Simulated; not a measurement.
**Reading a saddle point**

A first-order saddle point of C₃H₆OSi, closed shell, PBE0-D4/def2-TZVP, with one imaginary mode of 1330i cm⁻¹:

```
11
angstrom
H 0.9188 -0.6131 2.1630
Si 1.7032 0.4409 0.8227
C -0.0703 -0.3684 0.6738
C -1.1616 -0.4461 -0.2668
C -1.0635 0.1838 -1.4383
O -0.1833 -0.9732 1.7805
H 1.4896 1.9032 0.5269
H 2.4381 -0.0079 -0.4144
H -2.0423 -1.0210 0.0077
H -1.8590 0.1525 -2.1741
H -0.1696 0.7494 -1.6809
```

Program: an electronic-structure code. Basis: def2-TZVPP and def2-QZVPP. Cores are frozen in the correlated methods. Extrapolation: Hartree–Fock as exp(−7.88 √X), correlation as X^−2.97.

(1) Which contacts change along the imaginary mode, and what lies on either side? (Judge from chemistry; the calculation decides.)

(2) Which side is lower, and how far does the saddle lie above each? (To be estimated.)

No T1 diagnostic of these runs exceeds 0.020. The restricted Hartree–Fock reference is unstable towards an unrestricted one at one or more of these structures. A large double-excitation amplitude points to some diradical character; no triplet was computed.

Results:

(1) The calculation gives: The step is C₃H₆OSi (C=CC(=O)[SiH3]) → C₃H₆OSi (C=CC(O)=[SiH2]). Shortening one way: H1–O6; lengthening the same way: H1–Si2.
| pair | one side (Å) | saddle (Å) | other side (Å) |
| --- | --- | --- | --- |
| H1–O6 | 2.96 | 1.22 | 0.96 |
| H1–Si2 | 1.48 | 1.88 | 2.76 |

(2) The calculation gives: The side with H1–Si2 short is lower by 1.152 eV; the saddle lies 2.425 eV above it and 1.273 eV above the other (CCSD(T) at an estimated basis limit (MP2 extrapolated from triple and quadruple zeta, plus CCSD(T) − MP2 in triple zeta); electronic energies).

For scale, one of the runs: CCSD(T)/def2-TZVPP, 250 basis functions, launched by `dft run in.yaml --threads 4 --pin off --events-out ev --progress --plain --max-ram 9574MiB`. Time: 110 s of wall clock on 4 CPU threads of an Intel Xeon Platinum 8488C; the host was shared. Peak host memory: 5.4 GiB.
